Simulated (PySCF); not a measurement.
# Multinuclear NMR of hexafluorobenzene

Geometry (Å), atoms numbered from 1 in this order:
```xyz
12

F    -0.3555    2.6998   -0.0072
C    -0.1818    1.3816   -0.0052
C    -1.2864    0.5329   -0.0315
F    -2.5151    1.0403   -0.0602
C    -1.1046   -0.8482   -0.0284
F    -2.1586   -1.6582   -0.0537
C     0.1819   -1.3812    0.0002
F     0.3560   -2.6992    0.0032
C     1.2864   -0.5328    0.0272
F     2.5145   -1.0413    0.0549
C     1.1048    0.8483    0.0247
F     2.1596    1.6574    0.0502
```

- shieldings: GIAO PBE0/pcSseg-1
- GFN2-xTB structure
- code: PySCF
- single conformer, gas phase, non-relativistic Hamiltonian, fast rotation and ring inversion assumed for equivalent nuclei

Q: What are the 19F shifts?

A: 
| atoms | environment | σ (ppm) | δ (ppm) |
| --- | --- | --- | --- |
| F1/F4/F6/F8/F10/F12 | aryl fluorine | 345.8 | -166.0 |

Shieldings were converted by a linear fit to measured shifts: 19F: δ = 146.13 − 0.903σ +14.6 on sp3 carbon (rms 6.0 ppm, 223 shifts, 7.0 ppm with the 5 outliers that the fit left out vs CFCl3, solution or neat liquid). A few per cent of atoms miss by over 2 rms, more outside the fitted compound classes.

On a 300 MHz spectrometer 19F resonates near 282.3 MHz, so 1 ppm is 282.3 Hz.

Timing: the PBE0/pcSseg-1 NMR shielding run behind this (12 atoms in its input) took 26 s (wall time) on one thread (processor not recorded).
